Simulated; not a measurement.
Reactions of CH$_{5}$BFNS (`CSB(N)F`).

Gas-phase electronic energies from the program, PBE0-D4/def2-TZVP geometries. CCSD(T)/CBS is the MP2 limit (def2-TZVPP, def2-QZVPP) plus CCSD(T) − MP2 in def2-TZVPP, frozen cores. This one scheme is used for every species. DFT in def2-TZVPP. B3LYP here is the variant with VWN-RPA as its local correlation; programs differ in this. def2 core potentials past Kr. For Sn, Te, V outer-core shells are correlated without core-valence functions, which leaves a few kJ/mol of doubt a bond. Scalar relativity is left out up to krypton. Each species was taken in one conformer, which may not be the lowest.

| reaction | B3LYP-D4 (kJ/mol) | CCSD/CBS(def2) (kJ/mol) | HF/CBS(def2) (kJ/mol) | ωB97X-V (kJ/mol) |
| --- | --- | --- | --- | --- |
| `CSB(N)F` + `C[O][Sn][O]C` → `COB(N)F` + `C[O][Sn][S]C` | -86 | -86 | -96 | -78 |
| `CSB(N)F` + `CB(F)O[SiH3]` → `CSB(C)N` + `FB(F)O[SiH3]` | -3 | -6 | -2 | -2 |
| `CSB(N)F` + `[NH]=[V]([NH2])([NH2])[NH2]` → `C[N]=[V]([NH2])([NH2])[NH2]` + `NB(F)S` | -10 | -7 | -5 | -6 |
| `CSB(N)F` + `CC[Si]O` → `CSB(O)F` + `CC[Si]N` | -1 | -2 | -1 | -1 |
| `CSB(N)F` + `[CH3][SnH2][SiH2]O` → `[CH3][SnH2][B](N)F` + `CS[SiH2]O` | 16 | 12 | 17 | 14 |
| `CSB(N)F` + H₂ → `NBF` + CH₃SH | 34 | 30 | 9 | 34 |
| `CSB(N)F` + `CSS` → `CB(N)F` + `CSSS` | 5 | 14 | 24 | 17 |
| `CSB(N)F` + `[SiH3]C1O[SiH2]O1` → `CSB(F)[SiH3]` + `NC1O[SiH2]O1` | 119 | 122 | 132 | 115 |
| `CSB(N)F` + `[NH2][AlH][SiH2][TeH]` → `NB(F)[TeH]` + `CS[SiH2][AlH][NH2]` | 34 | 36 | 39 | 35 |
| `CSB(N)F` + NH₃ → `NB(N)F` + CH₃SH | -31 | -33 | -49 | -30 |

Q: Give the CCSD(T)/CBS values in the same order. (An estimate is asked.)

A: Computed: -84, -6, -9, -3, 11, 35, 12, 118, 35, -28 kJ/mol.

Largest T1 diagnostic: 0.032, for `[NH]=[V]([NH2])([NH2])[NH2]`, so its coupled-cluster energy is less sure.

Wall times of runs on species here (2 to 15 atoms): PBE0-D4/def2-TZVPP single point (30 runs), 0.05 to 9 s each on 2 to 4 threads, plus one NVIDIA H100 GPU for one of the runs; PBE0-D4/def2-TZVP vibrational analysis (19 runs), 0.15 s to 4.2 min each on 2 to 4 threads, plus one NVIDIA H100 GPU for 2 of the runs. They ran on various AMD EPYC, Arm Neoverse and Intel Xeon processors (where recorded). Some hosts and some GPUs were shared, so the times are rough. The program was a development build.
